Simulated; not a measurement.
Values are calculated unless marked as measured or tabulated.
Mo+, configuration [Kr] 4d5.

Level of theory: scalar-relativistic Kohn-Sham, LDA (Slater exchange, Perdew-Zunger correlation), spin-unpolarised, spherical densities, point nucleus (a radial shooting solver on a logarithmic mesh with Libxc functionals).

Energy parts (hartree):
| part | energy |
|---|---|
| total | -4044.15403 |
| kinetic | 4168.66387 |
| electron-nucleus | -9740.55896 |
| Hartree | 1646.79853 |
| exchange-correlation | -119.05748 |

Orbitals (lengths in bohr, moments of r in powers of bohr; r(90%) holds 90 % of the orbital's charge):
orbital  occ.  eigenvalue (hartree)  r(90%)   <1/r>      <r>
1s          2             -727.7123  0.0631   43.50  0.03520
2s          2             -103.0165   0.238   9.793   0.1539
2p          6             -92.19098   0.218   9.528   0.1340
3s          2             -17.72074   0.635   3.360   0.4297
3p          6             -14.17336   0.652   3.198   0.4312
3d         10              -8.38190   0.665   2.968   0.4156
4s          2              -2.61897    1.62   1.235    1.107
4p          6              -1.67064    1.84   1.089    1.238
4d          5              -0.39182    3.08  0.7147    1.895
5s          0              -0.37303    4.71  0.3976    3.214
5p          0              -0.22312    6.03  0.3109    4.070

The highest occupied level is 4d at -10.662 eV. For comparison, the ionisation energy in NIST's Atomic Spectra Database is 16.2 eV (semi-empirical). In exact Kohn-Sham theory the highest level is minus the ionisation energy, but local and semilocal functionals leave it too shallow, through self-interaction and a potential that decays too fast; potentials with the right tail come closer. The density falls to 0.001 e/bohr^3 at r = 4.01 bohr.

Beside tabulated values, note that spin-unpolarised runs miss the spin-polarisation part of the exchange energy of open shells.

The run behind this took 0.15 s on one thread (processor not recorded).
